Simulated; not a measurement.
Question: The table gives one normalised radial function P(r) = r R(r) of Am46+ in [Kr] 4d10 4f3 (r in bohr). Calculated with a radial shooting solver on a logarithmic mesh with Libxc functionals: non-relativistic Kohn-Sham, LDA (Slater exchange, Perdew-Wang correlation), spin-unpolarised, spherical densities, point nucleus; relativity is left out, which matters for an element this heavy.

| r | P |
|---|---|
| 0.001384 | 0.0001 |
| 0.001983 | 0.0004 |
| 0.002842 | 0.0011 |
| 0.004074 | 0.0030 |
| 0.005839 | 0.0084 |
| 0.00837 | 0.0229 |
| 0.012 | 0.0603 |
| 0.0172 | 0.1515 |
| 0.02484 | 0.3626 |
| 0.03561 | 0.7752 |
| 0.05104 | 1.4567 |
| 0.07316 | 2.2913 |
| 0.1049 | 2.8257 |
| 0.1503 | 2.5007 |
| 0.2154 | 1.4064 |
| 0.3088 | 0.4245 |
| 0.4426 | 0.0542 |
| 0.6344 | 0.0021 |
| 0.9093 | 0.0000 |

Which n and l does it have? It may be an empty orbital.

Answer: n = 3, l = 2: the number of nodes gives n - l - 1 = 0, the rise at small r (about r^(l+1)) gives l, and the extent must fit the shell. The curve is that of 3d. 3d: eigenvalue -5954.7 eV, 0 radial nodes, <r> = 0.134 bohr, 90 % of the charge inside 0.206 bohr.

The calculation behind this took 0.08 s (wall time) on one thread (processor not recorded).
